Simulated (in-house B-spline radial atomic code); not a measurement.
Inner-shell binding energies (edges) and X-ray emission energies of free atoms and ions, as differences of relaxed hole-state energies with first-order Breit, QED and recoil terms, without correlation or multiplet splittings, in NIST's listed ground configurations. For neutral atoms such line energies lie within some 1 to 5 eV of tabulated X-ray lines (up to 20 eV for the heaviest). K = 1s, L1 = 2s, M5 = 3d5/2, N7 = 4f7/2. A dash marks a subshell that is part filled or wasn't run, or a line left out. Computed with an all-electron radial atomic-structure program (B-spline basis): Dirac-Hartree-Fock, average of the configuration, finite nuclei.

```json
{"ion": "Pb6+", "configuration": "[Xe] 4f14 5d8", "K edge (eV)": "88091.4", "L1 edge (eV)": "15959", "M5-N7 (eV)": "-"}
{"ion": "Bi6+", "configuration": "[Xe] 4f14 5d9", "K edge (eV)": "90609.7", "L1 edge (eV)": "16481.1", "M5-N7 (eV)": "-"}
{"ion": "Po6+", "configuration": "[Xe] 4f14 5d10", "K edge (eV)": "?", "L1 edge (eV)": "?", "M5-N7 (eV)": "?"}
{"ion": "Rn6+", "configuration": "[Xe] 4f14 5d10 6s2", "K edge (eV)": "?", "L1 edge (eV)": "?", "M5-N7 (eV)": "?"}
{"ion": "Fr6+", "configuration": "[Xe] 4f14 5d10 6s2 6p1", "K edge (eV)": "101204", "L1 edge (eV)": "18719.2", "M5-N7 (eV)": "2745.95"}
{"ion": "Ra6+", "configuration": "[Xe] 4f14 5d10 6s2 6p2", "K edge (eV)": "103987", "L1 edge (eV)": "19315.9", "M5-N7 (eV)": "2829.16"}
```

(1) Fill in the row of Po6+.

(2) Fill in the row of Rn6+.

Answers

(1) K edge (eV): 93176.7; L1 edge (eV): 17015.4; M5-N7 (eV): 2503.79.

(2) K edge (eV): 98473.9; L1 edge (eV): 18136.5; M5-N7 (eV): 2663.98.

Cost: 28 timed runs behind this took 1.2 to 2.6 s of wall time each (median 1.6 s), on one thread (processor not recorded).
